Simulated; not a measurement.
Reactions of `OB[CH2][AlH2]`.

Calculated with an electronic-structure code (gas phase, PBE0-D4/def2-TZVP geometries, no zero-point term in ΔE). CCSD(T)/CBS adds triple-zeta CCSD(T) − MP2 to the extrapolated MP2 energy (def2 sets, frozen cores). This one scheme is used for every species, atoms too. Functionals use def2-TZVPP. No spin–orbit coupling; open shells (•) take unrestricted orbitals. Spin–orbit coupling would lower the free atoms: a little for Al, B, C, O. Elements past krypton have def2 core potentials. For Ga, Sn outer-core shells are correlated without core-valence functions, so the limit isn't a true one: a few kJ/mol of doubt a bond, and 10 to 20 or more in all where bonds break to atoms. Scalar relativity is left out up to krypton. Each species was taken in one conformer, which may not be the lowest.

```csv
reaction,CCSD(T)/CBS(def2) (eV)
`OB[CH2][AlH2]` + `BBO` → `BB[O][AlH2]` + `CBO`,-1.24
`OB[CH2][AlH2]` + H₂ → `CBO` + `[AlH3]`,0.04
`OB[CH2][AlH2]` → Al• + B• + C• + 6 H• + O•,?
`OB[CH2][AlH2]` + `CCCS` → `CCC[S][AlH2]` + `CBO`,-1.02
`OB[CH2][AlH2]` + H₂O → `OBCO` + `[AlH3]`,1.33
`OB[CH2][AlH2]` + `[OH][GaH2]` → `[AlH2][O][GaH2]` + `CBO`,-1.40
`OB[CH2][AlH2]` + `[CH3][SnH3]` → `[CH3][SnH2][CH2][AlH2]` + `BO`,0.24
`OB[CH2][AlH2]` + H₂O → `[OH][AlH2]` + `CBO`,-1.25
`OB[CH2][AlH2]` → `B[O][AlH][CH3]`,?
`OB[CH2][AlH2]` + `CCO` → `CCOBO` + `[CH3][AlH2]`,?
```

Problem. Fill in the missing values. (An estimate is asked.)

Solution. Computed: `OB[CH2][AlH2]` → Al• + B• + C• + 6 H• + O•: +36.75 eV; `OB[CH2][AlH2]` → `B[O][AlH][CH3]`: -1.21 eV; `OB[CH2][AlH2]` + `CCO` → `CCOBO` + `[CH3][AlH2]`: -1.16 eV.

Largest T1 diagnostic: 0.018, for Al•.

Wall-clock times of runs on species here (2 to 14 atoms): PBE0-D4/def2-TZVPP single point (20 runs), 0.05 to 4.9 s each on 2 to 4 threads; PBE0-D4/def2-TZVP relaxation (20 runs), 0.15 s to 1.8 min each on 2 to 4 threads; CCSD(T)/def2-TZVPP single point (20 runs), 0.1 s to 15 min each on 2 to 4 threads; PBE0-D4/def2-TZVP vibrational analysis (16 runs), 0.15 s to 2.6 min each on 2 threads. They ran on various Arm Neoverse and Intel Xeon processors (where recorded). Some hosts were shared, so the times are rough. The program was a development build.
